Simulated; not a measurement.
The numbers below are computed, except where a source is named.
All-electron atom: Am V in [Rn] 5f5. Level of theory: scalar-relativistic Kohn-Sham, SCAN, spin-unpolarised, spherical densities, finite nucleus; meta-GGA in the generalised Kohn-Sham scheme; Fermi nuclear charge, rms radius 5.9048 fm (a radial shooting solver on a logarithmic mesh with Libxc functionals).

Radial electron density D(r) = 4 pi r^2 rho(r):

```
   r/bohr * D(r) (the largest magnitude, 188, reaches the edge; | marks zero)
 0.001467 |           *
 0.001694 |             *
 0.001956 |                *
 0.002259 |                  *
 0.002609 |                     *
 0.003038 |                         *
 0.003508 |                            *
 0.004052 |                               *
 0.004679 |                                  *
 0.005447 |                                    *
 0.006291 |                                      *
 0.007265 |                                       *
 0.008391 |                                       *
  0.00969 |                                       *
  0.01128 |                                     *
  0.01303 |                                    *
  0.01505 |                                   *
  0.01738 |                                   *
  0.02023 |                                    *
  0.02336 |                                        *
  0.02698 |                                            *
  0.03116 |                                                 *
  0.03599 |                                                     *
  0.04189 |                                                      *
  0.04838 |                                                    *
  0.05588 |                                               *
  0.06453 |                                           *
  0.07512 |                                           *
  0.08676 |                                              *
   0.1002 |                                                   *
   0.1157 |                                                    *
   0.1336 |                                                 *
   0.1556 |                                        *
   0.1797 |                                  *
   0.2075 |                                *
   0.2396 |                                    *
    0.279 |                                      *
   0.3222 |                                   *
   0.3721 |                           *
   0.4297 |                  *
   0.4963 |              *
   0.5777 |            *
   0.6672 |           *
   0.7706 |          *
   0.8899 |       *
    1.036 |     *
    1.196 |    *
    1.382 |   *
    1.596 |  *
    1.843 | *
    2.146 |*
    2.478 *
    2.862 *
    3.305 *
    3.847 *
    4.443 *
    5.131 *
```

D(r) has 4 maxima, at r = 0.00806, 0.0403, 0.114, 0.277 bohr, and minima at 0.0164, 0.0710, 0.199 bohr, inside which lie 1.83, 10.75, 30.21 electrons.

Cost: the run behind this took 0.15 s of wall time on one thread (processor not recorded).
